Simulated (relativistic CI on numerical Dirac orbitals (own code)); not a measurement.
**What each ingredient does to the levels of Ts⁸⁰⁺**

Base calculation: Dirac-Coulomb-Breit CI, KLI orbitals optimised for each configuration, a model potential for QED, unscaled Slater integrals.

CI space (outside the closed core [Ar] 3d10): 4s²4p⁶4d, 4s²4p⁶4f, 4s²4p⁵4d², 4s²4p⁵4d4f, 4s4p⁶4d², 4s4p⁶4d4f, 4s²4p⁶5s, 4s²4p⁶5p, 4p⁶4d³, 4p⁵4d⁴, 4p⁵4d³4f, 4s4p⁶4f², 4s4p⁵4f³, 4p⁶4f³. Double excitations out of closed p, d and f shells are left out; levels of such configurations are missing from the list, as are those of other unlisted configurations, and high levels can miss mixing partners.

The lowest level and the first level of each name with at least 55 % of one term (blank where a level has no safe partner in the second run):

| Level | Base (eV) | Shift (eV) |
| --- | --- | --- |
| 4s²4p⁶4d ²D3/2 | 0.000 | 0.000 |
| 4s²4p⁶4d ²D5/2 | 203.261 | -203.261 |
| 4s²4p⁵4d² ⁴D°1/2 | 326.835 | -53.379 |
| 4s²4p⁵4d² ⁴G°9/2 | 523.817 | -241.249 |
| 4s²4p⁵4d² ²H°11/2 | 532.460 |  |
| 4s²4p⁵4d² ²G°9/2 | 547.849 |  |
| 4s²4p⁵4d² ²P°1/2 | 581.912 | -284.453 |
| 4s²4p⁶4f ²F°5/2 | 611.638 | -216.647 |
| 4s²4p⁶4f ²F°7/2 | 648.034 | -253.043 |
| 4s²4p⁵4d² ⁴G°11/2 | 726.066 |  |
| 4s²4p⁵4d4f ⁴G5/2 | 883.906 | -249.012 |
| 4s²4p⁵4d4f ⁴D1/2 | 903.525 | -257.041 |

At this charge energies of transitions that change n are usually good to better than 1 %, and those within a shell (Δn = 0) to a few per cent.

Question: One thing was changed in a second run, which moved the levels as shown. Which?
A. one mean potential for all configurations
B. Breit term removed
C. P86 correlation estimate
D. non-relativistic limit
E. QED terms removed
F. configuration mixing switched off

Answer: D. Non-relativistic limit. Without relativity the fine structure collapses and s electrons lose their extra binding.

LS names give the leading component of a level, which can be under half, so a name can repeat, a term be missing and a line seem to break the LS rules.

Of two timed runs behind this, the shorter needed 1.9 s of wall time and the longer 2.6 s, on one thread of Arm Neoverse N1. The hosts were shared with other jobs, which can slow a run.
